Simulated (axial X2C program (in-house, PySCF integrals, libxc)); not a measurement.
**DsH: from the spin-free to the two-component result**

Computed with an in-house all-electron X2C program for linear molecules (integrals from PySCF). Spin-free means the one-electron spin-free X2C Hamiltonian; two-component (2c) means X2C with spin–orbit coupling and atomic mean-field two-electron Coulomb and Gaunt terms, so the difference of the two also holds small scalar two-electron terms. Basis: Ds dyall-cv3z [14s16p12d9f4g], H dyall-v3z [6s2p1d] (cores contracted in-house); Gaussian nuclei, density fitting, unrestricted open shells. Masses: Ds 281 u (mass number), H 1.008 u.

Spin-free state: M_S = 1/2, Λ = 2 (beyond evenly filled blocks: δ+α, δ+β, δ-α); fragments Ds + H.

```csv
level,Re (Å),ωe (cm⁻¹),De (eV),μ (D)
PBE0,1.543,2672.6,3.116,-0.34
B3LYP,1.551,2619.3,3.138,-0.29
```

Dipoles are positive if H is the positive end.

Question: Within this multiplet, which Ω should lie lowest by the rule for regular and inverted multiplets?

Answer: The open δ shell holds three electrons, one hole, so the multiplet is inverted: Ω = Λ + 1/2 = 5/2. The PBE0 2c search agrees.

Two-component determinant lowest at the distance of the search:

Ω = 5/2 (⟨Sz⟩ = 0.51, ⟨Lz⟩ = 1.99 at PBE0); fragments Ds + H.

```json
{"level": "PBE0", "Re (Å)": "1.553", "ωe (cm⁻¹)": "2575.5", "De (eV)": "2.813", "μ (D)": "-0.23"}
{"level": "B3LYP", "Re (Å)": "1.563", "ωe (cm⁻¹)": "2511.2", "De (eV)": "2.801", "μ (D)": "-0.19"}
```

Question: From the two tables, how do the constants change at the PBE0 level (2c against spin-free)?

Answer: At the PBE0 level Re rises by 0.010 Å and ωe drops by 97.1 cm⁻¹; De changes by -0.303 eV.

Occupations by symmetry block were frozen at the best pattern of an incomplete PBE0 search. De is counted from the lowest determinant-based energies of the atoms at the same level, without counterpoise correction. Density functionals use the spin component along the axis (collinear). Without a current term, density functionals place determinants with orbital angular momentum somewhat too high.

Run times: 4 timed runs behind this (inputs of 2 atoms) took 9.2 to 14 s of wall time each, on one thread of Intel Xeon at 2.3 GHz. The hosts were shared with other jobs.
